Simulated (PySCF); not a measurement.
A series of related molecules.

All values: PBE0/pcSseg-1 (PySCF) at GFN2-xTB geometries, gas phase, one conformer each.

**Question.** Rank by dipole moment, lowest first.
A. `[CH3:1][C:2]#[C:3][P:4]([CH3:5])[c:6]1[cH:7][cH:8][o:9][cH:10]1` with C3–P4–C6–C7 57°
B. `CC#CP(C)C(F)(F)F`
C. `[CH3:1][C:2]#[C:3][P:4]([CH2:5][C:6]#[N:7])[C:8]([F:9])([F:10])[F:11]` with C3–P4–C5–C6 171°

**Answer.** A (1.69 D), B (3.01 D), C (6.40 D).

**Question.** Rank by HOMO–LUMO gap, highest first.
A. `C#CP(C#CC)C(F)(F)F`
B. `C=CP(C)C#CC`
C. `CC#CP(CC#N)C(F)(F)F`
D. `CC#CP(C)C(F)(F)F`

**Answer.** D (6.89 eV), C (6.74 eV), A (6.48 eV), B (6.12 eV).

**Question.** Rank by HOMO energy, highest first.
A. `C(F)(F)(F)P(C#CC)CC#N`
B. `C=CP(C)C#CC`
C. `CC#CP(C)C(F)(F)F`
D. `C#CP(C#CC)C(F)(F)F`

**Answer.** B (-6.41 eV), C (-7.21 eV), D (-7.47 eV), A (-7.79 eV).

All values together:

```csv
SMILES,change,formula,μ (D),HOMO (eV),LUMO (eV),lowest IAO charge (e),highest IAO charge (e),lowest Hirshfeld charge (e),highest Hirshfeld charge (e)
CC#CP(C)C(F)(F)F,parent,C5H6F3P,3.01,-7.21,-0.32,-0.612 (C),+0.628 (C),-0.165 (C),+0.208 (C)
C=CP(C)C#CC,CF3 replaced by vinyl,C6H9P,1.62,-6.41,-0.29,-0.596 (C),+0.576 (P),-0.163 (C),+0.180 (P)
CC#CP(CC#N)C(F)(F)F,CH3 replaced by CH2CN,C6H5F3NP,6.40,-7.79,-1.05,-0.477 (C),+0.633 (C),-0.218 (N),+0.211 (C)
CC#CP(C)c1ccoc1,CF3 replaced by 3-furyl,C8H9OP,1.69,-6.33,0.21,-0.604 (C),+0.598 (P),-0.162 (C),+0.183 (P)
C#CP(C#CC)C(F)(F)F,CH3 replaced by ethynyl,C6H4F3P,3.04,-7.47,-0.99,-0.441 (C),+0.636 (P/C),-0.150 (C),+0.211 (P/C)
```

Conformers: `[CH2:1]=[CH:2][P:3]([CH3:4])[C:5]#[C:6][CH3:7]` with C1–C2–P3–C4 76°; `[CH3:1][C:2]#[C:3][P:4]([CH2:5][C:6]#[N:7])[C:8]([F:9])([F:10])[F:11]` with C3–P4–C5–C6 171°; `[CH3:1][C:2]#[C:3][P:4]([CH3:5])[c:6]1[cH:7][cH:8][o:9][cH:10]1` with C3–P4–C6–C7 57°.

**Question.** Give the shifts from the parent, `CC#CP(C)C(F)(F)F`.

**Answer.** 
```
             SMILES  change in μ (D)  change in HOMO (eV)  change in LUMO (eV)
        C=CP(C)C#CC            -1.39                +0.80                +0.03
CC#CP(CC#N)C(F)(F)F            +3.39                -0.58                -0.73
    CC#CP(C)c1ccoc1            -1.32                +0.88                +0.53
 C#CP(C#CC)C(F)(F)F            +0.03                -0.26                -0.67
```

Timing: 5 timed runs behind this (PBE0/pcSseg-1 NMR shielding; inputs of 14 to 19 atoms) needed 15 s to 1.9 min of wall time each (median 50 s), on one thread of AMD EPYC 9R14 or Arm Neoverse V1 (where recorded). Some hosts were shared with other jobs, which can slow a run.
